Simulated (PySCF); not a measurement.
Telling isomers of C5H12FNSi2 apart by NMR

PySCF 2.14 calculation with structure optimised with GFN2-xTB and PBE0/pcSseg-1 with gauge-including orbitals; a single conformation, in vacuum, fast rotation and ring inversion assumed for equivalent nuclei, relativity neglected.

Scale: 1H, 13C against TMS (reference shieldings calculated alike). Splittings of carbon signals by F and P are missing where no couplings were computed. Where no couplings were computed, multiplicities follow the n + 1 count of equivalent neighbours, and m marks all less simple cases (inequivalent or close neighbours, rings, F or P nearby). Shifts are as computed. Against solution values, carbons near 30 ppm lie about +3 ppm off and those near 130 ppm about +5 ppm. Of 1211 compounds with measured shifts, 218 miss one by over three times the rms of a fit or turn the order of signals round; such compounds aren't used in these exercises.

(1) Tabulate the signals of `C=C(C)/C=C\N([SiH3])[SiH2]F`, `F[SiH2]N([SiH3])/C=C\C1CC1`, `C=C(F)[Si@@H]1C[C@@H]1N(C)[SiH3]` and their relative energies.

(2) What is the quickest way to tell C=C(C)/C=C\N([SiH3])[SiH2]F from F[SiH2]N([SiH3])/C=C\C1CC1?

(3) What is the quickest way to tell F[SiH2]N([SiH3])/C=C\C1CC1 from C=C(F)[Si@@H]1C[C@@H]1N(C)[SiH3]?

(4) What is the quickest way to tell C=C(C)/C=C\N([SiH3])[SiH2]F from C=C(F)[Si@@H]1C[C@@H]1N(C)[SiH3]?

## Answers

(1) 
| SMILES | carbon types | δC | δH | E rel. (kcal/mol) |
| --- | --- | --- | --- | --- |
| C=C(C)/C=C\N([SiH3])[SiH2]F | 1×C 2×CH 1×CH2 1×CH3 | 150.5, 142.6, 129.4, 123.5, 25.3 | 6.04 (m, 1H), 6.01 (m, 1H), 5.65 (br s, 1H), 5.37 (br s, 1H), 5.05 (m, 2H), 4.73 (s, 3H), 2.02 (s, 3H) | 0.0 |
| F[SiH2]N([SiH3])/C=C\C1CC1 | 3×CH 2×CH2 | 131.8, 131.3, 14.6, 10.8 | 5.90 (m, 1H), 5.20 (m, 2H), 4.98 (s, 3H), 4.46 (m, 1H), 1.65 (m, 1H), 0.91 (m, 2H), 0.37 (m, 2H) | 5.5 |
| C=C(F)[Si@@H]1C[C@@H]1N(C)[SiH3] | 1×C 1×CH 2×CH2 1×CH3 | 176.9, 112.8, 45.6, 44.5, 10.4 | 5.68 (m, 1H), 4.83 (s, 3H), 4.78 (m, 1H), 3.21 (m, 1H), 2.99 (m, 1H), 2.67 (s, 3H), 1.36 (m, 1H), 0.81 (m, 1H) | 73.4 |

Energies are electronic energies at PBE0/pcSseg-1 on these geometries, without zero-point or thermal terms, each for the one conformer computed, which needn't be the lowest.

(2) Count the carbon signals: 5 against 4. The first has a fully substituted alkene carbon (C) at 150.5 ppm, the second a three-membered-ring carbon (CH) at 14.6 ppm. Their most deshielded carbons lie at 150.5 and 131.8 ppm.

(3) Count the carbon signals: 4 against 5. The first has an alkene carbon bearing nitrogen (CH) at 131.8 ppm, the second a fully substituted alkene carbon (C) at 176.9 ppm.

(4) Both give the same number of carbon signals, but DEPT or the intensities differ. The first has an alkene carbon bearing nitrogen (CH) at 142.6 ppm, the second a three-membered-ring carbon (CH) at 44.5 ppm. Their most deshielded carbons lie at 150.5 and 176.9 ppm.

Time and hardware: 3 timed runs behind this (PBE0/pcSseg-1 NMR shielding; inputs of 21 atoms) took 71 s to 2.5 min of wall time each, on one thread of AMD EPYC or AMD EPYC 7R43. The hosts were shared with other jobs.
